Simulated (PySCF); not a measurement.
The PySCF input:
```python
from pyscf import gto, scf, dft

mol = gto.Mole()
mol.atom = '''
    C     1.151031   -0.077040   -0.133525
    N     0.387395   -1.129053   -0.114685
    N    -0.840805   -0.586186    0.056918
    C    -0.721066    0.756893    0.128450
    N     0.542278    1.094981    0.008618
    H    -2.319280   -1.638873    0.155615
    H    -1.539677    1.433696    0.262740
'''
mol.basis = 'sto-3g'
mol.charge = 0
mol.spin = 1
mol.verbose = 4
mol.build()

mf = dft.UKS(mol)
mf.xc = 'b3lyp'
mf.kernel()
mo_i, mo_e, stable_i, stable_e = mf.stability(internal=True, external=False, return_status=True, nroots=6, tol=1e-6)
print('internally stable:', stable_i, ' externally stable:', stable_e)
if not stable_i:
    umf = mf.copy()
    umf.scf_summary = {}
    umf.kernel(umf.make_rdm1(mo_i, mf.mo_occ))
```

What is the computed nuclear repulsion energy (B3LYP/STO-3G (PySCF))?

154.9833 Eh

Estimate the dipole moment that B3LYP/STO-3G returns for the first SCF solution of this input, before the stability follow-up.

3.50 D

Predict the <S^2> of that first solution from B3LYP/STO-3G.

0.761

What number of basis functions does B3LYP/STO-3G give?

27

Give the HOMO energy of the first solution (the higher of the two spins) at the level B3LYP/STO-3G.

-5.35 eV

The N–H bond is stretched to 1.8 times its length here. The dipole moment, <S^2> and HOMO energy belong to the first SCF solution, which the stability check finds internally unstable. The follow-up run converges to a lower state, at -238.23814 Eh instead of -238.2378 Eh, with <S^2> = 0.860.
